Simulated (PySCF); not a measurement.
**Spinor energies of Cf(67+) (californium, charge +67)**

Start: [Ar] 3d10 4s2 4p1; 4p3/2 filled at m_j = +3/2. Calculated with PySCF 2.14 in an even-tempered Gaussian basis (15 s from 13 bohr⁻², ratio 2.8; 14 p from 17 bohr⁻², ratio 2.8; 8 d from 30 bohr⁻², ratio 2.8; 4 f from 68 bohr⁻², ratio 3): generalised Hartree-Fock with the X2C-1e Hamiltonian and a Gaussian nucleus; one run each with spin-orbit coupling (SO) screened by Boettger's factors, then bare. This is a chosen level, not necessarily the ground level.

| spinor shell | electrons | ε, screened SO (eV) | ε, bare SO (eV) | weight of nominal j (bare SO) | rms radius, bare SO (bohr) |
| --- | --- | --- | --- | --- | --- |
| 1s1/2 | 2 | -140161.5 | -140155.6 | 1.000 | 0.0138 |
| 2s1/2 | 2 | -30529.0 | -30527.2 | 1.000 | 0.0560 |
| 2p1/2 | 2 | -29646.4 | -29761.9 | 1.000 | 0.0464 |
| 3s1/2 | 2 | -10932.0 | -10931.5 | 1.000 | 0.142 |
| 3p1/2 | 2 | -10543.6 | -10571.2 | 1.000 | 0.133 |
| 3p3/2 | 4 | -9239.3 | -9232.8 | 1.000 | 0.152 |
| 3d3/2 | 4 | -8671.6 | -8690.4 | 1.000 | 0.131 |
| 3d5/2 | 6 | -8413.4 | -8402.2 | 1.000 | 0.136 |
| 4s1/2 | 2 | -5316.2 | -5316.1 | 1.000 | 0.293 |
| 4p3/2 | 1 | -4736.1 | -4733.9 | 1.000 | 0.300 |

Question: Where does 2p3/2 lie, and what is the 2p spin-orbit splitting (bare SO)?

Answer: At -24336.6 eV, 5425.3 eV above 2p1/2.

```json
{"quantity": "E (hartree)", "screened SO": "-28964.82106", "bare SO": "-28971.32326"}
{"quantity": "M_J", "screened SO": "3/2", "bare SO": "3/2"}
{"quantity": "⟨J²⟩", "screened SO": "3.750", "bare SO": "3.750"}
{"quantity": "⟨L²⟩", "screened SO": "2.219", "bare SO": "2.232"}
{"quantity": "⟨S²⟩", "screened SO": "0.969", "bare SO": "0.982"}
```

Each row is a mean over spinors that exchange with the open shell spreads, by up to 18.999 eV (4s1/2).

Breit and QED terms are absent; they matter most for the inner s and p1/2 levels.

Densities and radii are taken from the X2C orbitals without a picture-change correction, which distorts them close to the nucleus.
